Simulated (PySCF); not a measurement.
# Gas-phase XPS of `CC#C[SiH3]`, computed

C3H6Si.
Atom-mapped SMILES: `[CH3:1][C:2]#[C:3][SiH3:4]`

Cartesian coordinates in Å at the GFN2-xTB level; atoms count from 1:
```xyz
10
C3H6Si angstrom
C      2.2146   -0.1192   -0.0277
C      0.7823   -0.0421    0.1590
C     -0.4109    0.0224    0.3154
Si    -2.2353    0.1211    0.5521
H      2.6938    0.7652    0.3926
H      2.4494   -0.1771   -1.0907
H      2.6091   -1.0053    0.4701
H     -2.8792   -0.7937   -0.3957
H     -2.6640    1.5005    0.3011
H     -2.5509   -0.2671    1.9300
```

Level of theory: delta-SCF UKS SCAN, pcX-2 on the ionised atom, pcseg-1 elsewhere, spin-free X2C in PySCF. Each binding energy is the total energy of the core-ionised species, with the hole localised on one atom, minus that of the ground state; both are solved self-consistently, so orbital relaxation is included.

List the computed XPS lines with their assignment.

```
atom(s)         environment     level  binding energy (eV)  2p1/2 (eV)  above the level's lowest (eV)  count
     C1  propargylic carbon      C 1s               291.63           –                          +2.11      1
     C2       alkyne carbon      C 1s               290.29           –                          +0.77      1
     C3       alkyne carbon      C 1s               289.52           –                           0.00      1
    Si4        SiH3 silicon  Si 2p3/2               106.91      107.54                           0.00      1
    Si4        SiH3 silicon     Si 1s              1846.72           –                           0.00      1
```

The listed C 1s values span 2.11 eV, from C3 (bonded to C (triple bond) and Si) to C1 (bonded to C and 3 H). Summing the Pauling electronegativity differences to the bonded atoms, each weighted by its formal bond order, gives -0.65 for the lowest site and -1.05 for the highest; the largest sum, 0.00, belongs to C2, 1.34 eV below the top. The smallest sum, -1.05, belongs to C1, 2.11 eV above the lowest.

Which photon wavelength matches the C 1s of C3 threshold?

λ = hc/E = 12398.42 eV Å / 289.52 eV = 42.824 Å.

Which effective nuclear charge Zeff reproduces each element's mean 1s value in the hydrogen-like formula E = 13.606 eV × Zeff²?

C (Z = 6): mean 290.5 eV, Zeff = 4.62, Z − Zeff = 1.38; Si (Z = 14): mean 1846.7 eV, Zeff = 11.65, Z − Zeff = 2.35. Means run over the listed sites, weighted by atom count.

Spin contamination (⟨S²⟩ against 0.75 for a pure doublet) is marked for C 1s of C2 (0.85), which makes this value less certain. 2p3/2 and 2p1/2 are the ΔSCF energy of one spin-free 2p hole plus the eigenvalues of a spin–orbit and ligand-field matrix of the shell. 2p1/2 minus 2p3/2 (ligand field included): Si 0.62 eV. Geometry: GFN2-xTB; no solvent, vibrations or thermal averaging.

On one thread of an x86-64 server, no GPU (shared host), this took 16 s of wall time.
